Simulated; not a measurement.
Reaction (formal exchange of groups at the Si–C bond): `N[SiH2]C(=O)O` + `C[SiH2]N` → `C[SiH](N)[SiH2]N` + `O=CO`

Isolated molecules relaxed with PBE0-D4/def2-TZVP; ΔE leaves out vibrations. CBS: MP2 limit from def2 TZ/QZ plus the TZ coupled-cluster correction, frozen cores. This one scheme is used for every species. DFT in def2-TZVPP. Each species was taken in one conformer, which may not be the lowest.

| level | ΔE (eV) |
| --- | --- |
| PBE0-D4 | -0.09 |
| ωB97X-V | 0.02 |
| ωB97M-V | 0.07 |
| HF/def2-TZVPP | 0.13 |
| MP2/def2-TZVPP | 0.05 |
| CCSD(T)/def2-TZVPP | 0.02 |
| MP2/def2-QZVPP | 0.06 |
| MP2/CBS(def2) | 0.07 |

(1) What does CCSD(T)/CBS give? (Estimate.)

Largest T1 diagnostic among the species: 0.016.

Answers

(1) The calculation gave: +0.04 eV. The listed levels differ from it by -0.13, -0.02, 0.03, 0.09, 0.01, -0.02, 0.02, 0.03 eV.

In def2-TZVPP, CCSD(T) changes the Hartree–Fock value by −0.11 eV (the triples alone add −0.01 eV) and MP2 changes it by −0.08 eV. The D4 term adds −0.07 eV with B3LYP and −0.04 eV with PBE0; it sums over pairs of atoms, weighted by their polarisabilities, and B3LYP, whose exchange is more repulsive, gets the larger term.

B3LYP here is the variant with VWN-RPA as its local correlation; programs differ in this.

CCSD(T)/CBS has its own doubt, a few kJ/mol and more with outer-core shells, so smaller differences from it don't rank the levels.

Wall-clock times of runs on species here (5 to 15 atoms): PBE0-D4/def2-TZVPP single point (4 runs), 1.6 to 2.9 s each on 2 to 4 threads, plus one NVIDIA H100 GPU for one of the runs; CCSD(T)/def2-QZVPP single point, 8 min on 2 threads. They ran on various AMD EPYC and Arm Neoverse processors (where recorded). Some hosts and some GPUs were shared, and the program was a development build.
